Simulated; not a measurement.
Values are calculated unless marked as measured or tabulated.
Neutral vanadium, 23 electrons, occupied as [Ar] 3d2 4s2 4p1 (not the ground configuration). Level of theory: scalar-relativistic Kohn-Sham, PBE, spin-polarised, spherical densities, point nucleus; open shells are filled with parallel spins first (a radial shooting solver on a logarithmic mesh with Libxc functionals).

Normalised radial functions P(r) = r R(r), r in bohr:

```
   r/bohr * 3s down, o 3d down, + 4s up (the largest magnitude, 1.06, reaches the edge; | marks zero, & curves that meet)
 0.006613                             o+  *
  0.01011                             o +  *
  0.01532                             o +    *
  0.02322                             o +     *
   0.0352                             o  +     *
  0.05336                             o +    *
  0.08154                             +&
   0.1236                     *     + | o
   0.1874              *         +    |   o
    0.284                  *       +  |        o
    0.434                             |  +   *       o
   0.6579                             |       +            o    *
   0.9973                             |   +                 o    *
    1.512                     +       |            *   o
     2.31             +               |  *     o
    3.502               +             *   o
    5.309                       +     *o
    8.047                            +&
     12.3                             &
```

3s down: eigenvalue -75.480 eV, 2 radial nodes at r = 0.0870, 0.379 bohr, <r> = 0.941 bohr, 90 % of the charge inside 1.40 bohr. 3d down (empty): eigenvalue -9.373 eV, 0 radial nodes, <r> = 1.29 bohr, 90 % of the charge inside 2.21 bohr. 4s up: eigenvalue -6.946 eV, 3 radial nodes at r = 0.0867, 0.368, 1.15 bohr, <r> = 3.03 bohr, 90 % of the charge inside 4.51 bohr.

Timing: the run behind this needed 0.15 s of wall time on one thread of Arm Neoverse V2. The host was shared, so the time is rough.
